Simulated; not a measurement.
Tm19+, 50 electrons, occupied as [Kr] 4d10 4f3.5 5s0.5 (fractional occupations, a model configuration).

All-electron calculation, Dirac Kohn-Sham, BLYP, spin-unpolarised, spherical densities, point nucleus; open shells are shared between the two j in proportion to 2j + 1. Program: a radial shooting solver on a logarithmic mesh with Libxc functionals.

Energy parts (eV):
total: -365978.75
kinetic: 405764.07
electron-nucleus: -881258.14
Hartree: 116817.75
exchange-correlation: -7302.43

Orbitals (lengths in bohr, moments of r in powers of bohr; <r^-3> diverges for s and p1/2):
orbital  occ.  eigenvalue (eV)       <r^4>  <r^-3>  small-component weight
1s1/2       2        -59732.75   8.075e-07       -                6.69e-02
2s1/2       2        -10495.46   0.0001244       -                1.50e-02
2p1/2       2        -10026.47  0.00007595       -                1.50e-02
2p3/2       4        -9046.276   0.0001048   12820                1.38e-02
3s1/2       2        -2757.876    0.004665       -                4.85e-03
3p1/2       2        -2551.981    0.004173       -                4.79e-03
3p3/2       4        -2344.615    0.005288    2820                4.43e-03
3d3/2       4        -1993.577    0.003689   480.4                4.31e-03
3d5/2       6        -1948.338    0.003966   418.3                4.21e-03
4s1/2       2        -927.1377     0.09812       -                1.68e-03
4p1/2       2        -843.0566      0.1053       -                1.61e-03
4p3/2       4        -791.5008      0.1292   707.8                1.49e-03
4d3/2       4        -652.1019      0.1489   109.7                1.34e-03
4d5/2       6        -641.9904      0.1577   94.57                1.31e-03
4f5/2     1.5        -469.6279      0.1898   20.02                1.06e-03
4f7/2       2        -467.4622      0.1941   19.41                1.05e-03
5s1/2     0.5        -433.1730       1.327       -                6.40e-04
5p1/2       0        -399.7938       1.541       -                6.03e-04
5p3/2       0        -384.2444       1.801   217.0                5.72e-04
6s1/2       0        -257.3616       9.592       -                3.42e-04

The highest occupied level is 5s1/2 at -433.17 eV. Summed over all electrons, <r^2> = 8.079 bohr^2, which gives a Langevin (diamagnetic) susceptibility term of -6.4 x 10^-6 cm^3/mol. The density falls to 0.001 e/bohr^3 at r = 1.71 bohr.

Cost: the run behind this took 0.19 s of wall time on one thread (processor not recorded).
